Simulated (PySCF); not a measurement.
C2H9BClN, singlet, geometry from GFN2-xTB. Base run: PySCF with CAMB3LYP/6-31G, polarisability.

Input for PySCF:
```python
from pyscf import gto, scf, dft
from pyscf.prop import polarizability

mol = gto.M(
    atom='''
B     0.911882    0.474764    0.625510
H     0.752248    0.897975    1.722250
H     2.040067    0.274433    0.318112
Cl    0.087798    1.552986   -0.609117
C     0.256078   -1.566883   -0.789023
N     0.119738   -0.951969    0.532564
C    -1.291461   -0.817589    0.898295
H    -0.281642   -2.515260   -0.839374
H    -0.147049   -0.874243   -1.526599
H     1.308151   -1.731950   -1.008966
H     0.580473   -1.546368    1.219088
H    -1.809677   -1.775409    0.826677
H    -1.748816   -0.098692    0.219844
H    -1.371595   -0.434458    1.912824
''',
    basis='6-31g',
    charge=0,
    spin=0,
    verbose=4,
)

mf = dft.RKS(mol)
mf.xc = 'camb3lyp'
mf.kernel()
alpha = mf.Polarizability().polarizability()[2, 2]
print('alpha_zz =', alpha)
```

The base run was repeated with changes; each row names its change, and settings that it needs were set with it.

```tsv
change	alpha_zz (bohr³)	basis functions	core-seconds (rough)
base	47.02	67	50
basis = cc-pVDZ	51.79	119	100
basis = def2-SVP	49.91	119	100
finite field (a.u.) = 2e-4; conv_tol = 1e-6	46.20	67	30
finite field (a.u.) = 2e-4; conv_tol = 1e-11	47.02	67	60
basis = 6-31+G*	55.91	112	100
functional = pbe0	47.77	67	20
functional = hf	46.20	67	2
finite field (a.u.) = 0.05; conv_tol = 1e-11	47.32	67	60
functional = pbe	48.73	67	20
basis = STO-3G	23.74	38	10
finite field (a.u.) = 0.001; conv_tol = 1e-11	47.02	67	60
```

Finite-field rows take the second difference of the energy in a field along z; a small field with loose convergence shows SCF noise divided by the square of the field, and a large one adds hyperpolarisability.
